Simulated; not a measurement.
Ionisation ladder of plutonium, from Pu22+ to Pu43+. Each ion is in the ground configuration listed by NIST, and IE = E(next ion) - E(this ion). Calculated with a radial shooting solver on a logarithmic mesh with Libxc functionals: Dirac Kohn-Sham, BLYP, spin-unpolarised, spherical densities, finite nucleus; open shells fill j = l - 1/2 first; Fermi nuclear charge, rms radius 5.8948 fm.

| species | configuration | IE, Delta-SCF (eV) | <r> HOMO (bohr) | IE, NIST (eV) | kind | error (eV) |
|---|---|---|---|---|---|---|
| Pu22+ | [Xe] 4f14 5d4 | 575.74 | 0.739 | 575 | theory | +0.7 |
| Pu23+ | [Xe] 4f14 5d3 | 606.66 | 0.731 | 605 | theory | +1.7 |
| Pu24+ | [Xe] 4f14 5d2 | 637.95 | 0.725 | 637 | theory | +0.9 |
| Pu25+ | [Xe] 4f14 5d1 | 669.61 | 0.718 | 668 | theory | +1.6 |
| Pu26+ | [Xe] 4f14 | 809.78 | 0.678 | 820 | theory | -10.2 |
| Pu27+ | [Kr] 4d10 4f14 5s2 5p5 | 843.57 | 0.673 | 850 | theory | -6.4 |
| Pu28+ | [Kr] 4d10 4f14 5s2 5p4 | 877.61 | 0.668 | 890 | theory | -12.4 |
| Pu29+ | [Kr] 4d10 4f14 5s2 5p3 | 911.88 | 0.664 | 930 | theory | -18.1 |
| Pu30+ | [Kr] 4d10 4f14 5s2 5p2 | 1030.8 | 0.606 | 1030 | theory | +0.8 |
| Pu31+ | [Kr] 4d10 4f14 5s2 5p1 | 1068.6 | 0.602 | 1070 | theory | -1.4 |
| Pu32+ | [Kr] 4d10 4f14 5s2 | 1177.8 | 0.587 | 1180 | theory | -2.2 |
| Pu33+ | [Kr] 4d10 4f14 5s1 | 1216.8 | 0.584 | 1220 | theory | -3.2 |
| Pu34+ | [Kr] 4d10 4f14 | 1433.8 | 0.327 | 1340 | theory | +93.8 |
| Pu35+ | [Kr] 4d10 4f13 | 1500.2 | 0.324 | 1420 | theory | +80.2 |
| Pu36+ | [Kr] 4d10 4f12 | 1567.8 | 0.320 | 1500 | theory | +67.8 |
| Pu37+ | [Kr] 4d10 4f11 | 1636.4 | 0.317 | 1580 | theory | +56.4 |
| Pu38+ | [Kr] 4d10 4f10 | 1706.1 | 0.314 | 1660 | theory | +46.1 |
| Pu39+ | [Kr] 4d10 4f9 | 1776.8 | 0.311 | 1740 | theory | +36.8 |
| Pu40+ | [Kr] 4d10 4f8 | 1848.6 | 0.308 | 1820 | theory | +28.6 |
| Pu41+ | [Kr] 4d10 4f7 | 1921.4 | 0.305 | 1890 | theory | +31.4 |
| Pu42+ | [Kr] 4d10 4f6 | 2012.3 | 0.298 | 1990 | theory | +22.3 |
| Pu43+ | [Kr] 4d10 4f5 | 2088.0 | 0.296 | 2070 | theory | +18.0 |

Reference values: NIST Atomic Spectra Database (exp. = measured, semi-emp. = semi-empirical, theory = theoretical value adopted there). The ionisation energy per charge of the ion left behind rises most, in proportion, at Pu26+ ([Xe] 4f14), from 25.754 to 29.992 eV. Spin polarisation and multiplet splitting are left out, so open shells lie too high by an amount that depends on their filling.

Beside tabulated values, note that spin-unpolarised runs miss the spin-polarisation part of the exchange energy of open shells.

Run times: 23 timed runs behind this needed 0.11 to 0.16 s of wall time each (median 0.13 s), on one thread (processor not recorded).
